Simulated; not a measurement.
C₉H₁₈CuN₃⁻, that is Cu(amdMe)(CNtBu) with one electron more. Total charge -1; doublet. Geometry PBE-D4/def2-SVP, that of the neutral singlet; atoms count from 1.

```csv
atom,x (Å),y (Å),z (Å)
Cu1,0.682,0.110,-0.527
N2,1.380,0.887,-2.285
C3,1.072,1.651,-3.461
C4,2.591,0.372,-2.044
C5,3.772,0.541,-2.973
N6,2.657,-0.287,-0.882
C7,3.858,-0.906,-0.400
H8,1.704,2.566,-3.586
H9,0.021,2.001,-3.411
H10,1.165,1.073,-4.416
H11,4.356,1.444,-2.694
H12,3.450,0.667,-4.024
H13,4.460,-0.325,-2.915
H14,3.671,-1.358,0.595
H15,4.714,-0.196,-0.270
H16,4.237,-1.734,-1.054
C17,-0.716,-0.095,0.572
N18,-1.646,-0.235,1.300
C19,-2.769,-0.411,2.173
C20,-2.629,-1.776,2.877
C21,-2.759,0.736,3.204
C22,-4.056,-0.366,1.324
H23,-1.695,-1.817,3.470
H24,-3.488,-1.937,3.558
H25,-2.609,-2.599,2.136
H26,-3.619,0.625,3.894
H27,-2.836,1.718,2.699
H28,-1.825,0.719,3.799
H29,-4.053,-1.173,0.565
H30,-4.148,0.606,0.801
H31,-4.942,-0.501,1.977
```

Single mean-field runs in def2-TZVP are fitted with def2-universal-jkfit. The highest occupied level of the charge -1 doublet lies above zero (up to 2.72 eV). By energy differences it is unbound by 1.17 eV (vertical, against the charge 0 singlet, at PBE0-D4/def2-TZVP) and held by the finite basis.

**Question.** Estimate the Mulliken populations of the heavy atoms from the PBE0/def2-TZVP orbitals of the program.

**Answer.** 
```
atom  charge (e)  spin (α − β)  d electrons
 Cu1        0.01          0.07         9.70
  N2       -0.29         -0.01            –
  C3       -0.33          0.00            –
  C4        0.32          0.09            –
  C5       -0.40         -0.02            –
  N6       -0.29         -0.01            –
  C7       -0.33          0.00            –
 C17       -0.45          0.61            –
 N18       -0.07          0.17            –
 C19        0.09          0.00            –
 C20       -0.32         -0.03            –
 C21       -0.35          0.03            –
 C22       -0.32         -0.02            –
```
Mulliken values depend strongly on the basis.

**Question.** Where does the spin sit?

**Answer.** Summed by element: Cu 0.07, N 0.15, C 0.67, H 0.11, of 1 unpaired in all. Largest on single atoms: C17 0.61, N18 0.17, C4 0.09.

**Question.** And the Mayer bond orders between heavy atoms (over 0.3)?

**Answer.** Cu1–N2 0.46 (2.05 Å); Cu1–N6 0.46 (2.05 Å); Cu1–C17 0.93 (1.79 Å); N2–C3 1.03 (1.44 Å); N2–C4 1.39 (1.34 Å); C4–C5 0.96 (1.51 Å); C4–N6 1.39 (1.34 Å); N6–C7 1.03 (1.44 Å); C17–N18 1.83 (1.19 Å); N18–C19 1.15 (1.43 Å); C19–C20 0.94 (1.54 Å); C19–C21 0.95 (1.54 Å); C19–C22 0.94 (1.54 Å).
